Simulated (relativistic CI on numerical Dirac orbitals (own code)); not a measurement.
# Electric-dipole lines of Og⁵⁵⁺

Method of calculation: Dirac-Coulomb-Breit CI, separate exchange-only KLI orbitals for each configuration, model QED, unscaled Slater integrals (own radial code, finite nucleus).

CI space (outside the closed core [Kr] 4d10): 4f¹⁴5s²5p, 4f¹⁴5s²5d, 4f¹⁴5s5p², 4f¹⁴5p³, 4f¹⁴5s²5f, 4f¹⁴5s5p5d, 4f¹⁴5s²5g, 4f¹⁴5s5p5f, 4f¹⁴5p5d², 4f¹²5s²5p³, 4f¹⁴5s5p5g, 4f¹⁴5s²6s, 4f¹³5s²5p², 4f¹⁴5s5d², 4f¹⁴5p²5d, 4f¹³5s5p³. Levels of other configurations are missing.

```csv
λ vac (Å),Lower,Upper,A (s⁻¹),gf,Branching (%)
20.885,4f¹⁴5s5p² ⁴P1/2 [2],4f¹⁴5s5p5d ²P°3/2 [16],1.56e+13,4.09e+00,99.2
20.892,4f¹⁴5s5p² ²D3/2 [6],4f¹⁴5s5p5d ²F°5/2 [74],9.55e+12,3.75e+00,41.5
20.900,4f¹⁴5s²5p ²P°1/2 [1],4f¹⁴5s²5d ²D3/2 [10],1.34e+13,3.50e+00,99.5
20.972,4f¹⁴5p³ ²P°3/2 [11],4f¹⁴5p²5d ²D5/2 [95],1.15e+13,4.54e+00,57.1
21.018,4f¹⁴5s5p² ²D5/2 [5],4f¹⁴5s5p5d ⁴F°7/2 [67],1.04e+13,5.52e+00,98.9
21.054,4f¹⁴5s5p5d ²F°7/2 [18],4f¹⁴5s5d² ²G9/2 [124],1.14e+13,7.56e+00,94.0
21.176,4f¹⁴5s5p² ²D5/2 [5],4f¹⁴5s5p5d ⁴D°5/2 [64],7.12e+12,2.87e+00,57.3
23.087,4f¹³5s²5p² ²F°7/2 [8],4f¹³5s5p³ ²F7/2 [63],1.01e+13,6.47e+00,98.8
23.092,4f¹³5s²5p² ²F°5/2 [9],4f¹³5s5p³ ²F5/2 [78],1.02e+13,4.91e+00,98.8
23.101,4f¹³5s²5p² ²H°11/2 [31],4f¹³5s5p³ ²H11/2 [179],1.11e+13,1.06e+01,73.0
23.201,4f¹³5s²5p² ²F°5/2 [9],4f¹³5s5p³ ²G7/2 [77],9.77e+12,6.31e+00,98.7
23.220,4f¹³5s²5p² ²F°7/2 [8],4f¹³5s5p³ ²G9/2 [62],9.88e+12,7.99e+00,98.8
23.220,4f¹³5s²5p² ²F°7/2 [8],4f¹³5s5p³ ²D5/2 [61],9.79e+12,4.75e+00,98.8
23.427,4f¹⁴5s²5p ²P°3/2 [3],4f¹⁴5s5p² ²P3/2 [27],1.48e+13,4.87e+00,100.0
23.511,4f¹⁴5s²5d ²D3/2 [10],4f¹⁴5s5p5d ²F°5/2 [74],1.32e+13,6.54e+00,57.2
23.522,4f¹⁴5s²5p ²P°1/2 [1],4f¹⁴5s5p² ²D3/2 [6],6.92e+12,2.30e+00,99.2
23.784,4f¹⁴5s²5d ²D5/2 [12],4f¹⁴5s5p5d ²F°7/2 [85],7.28e+12,4.94e+00,80.5
47.456,4f¹⁴5s5p² ⁴P3/2 [4],4f¹⁴5s5p5d ⁴P°5/2 [17],1.37e+12,2.78e+00,95.6
47.656,4f¹⁴5s²5p ²P°3/2 [3],4f¹⁴5s²5d ²D5/2 [12],1.50e+12,3.06e+00,100.0
47.720,4f¹⁴5s5p² ²D5/2 [5],4f¹⁴5s5p5d ²F°7/2 [18],1.23e+12,3.36e+00,96.4
```

Terms are leading LS components. Brackets give the number of a level in order of energy, since labels repeat. The list gives strong lines, with weight on those to low levels, without lines whose two gauges differ by over a factor of 2.5, among the lowest 200 of 512 levels, so that lines to higher ones, which can be the strongest, are missing. Levels whose partners in the same complex of configurations lie outside the list can be far off, and so can their lines. Rates are taken at the computed energies, electric ones in the length gauge.

At this charge energies of transitions that change n are usually good to better than 1 %, and those within a shell (Δn = 0) to a few per cent.

LS names give the leading component of a level, which can be under half, so a name can repeat, a term be missing and a line seem to break the LS rules.

Run time: the calculation behind this took 1.2 s on one thread (processor not recorded).
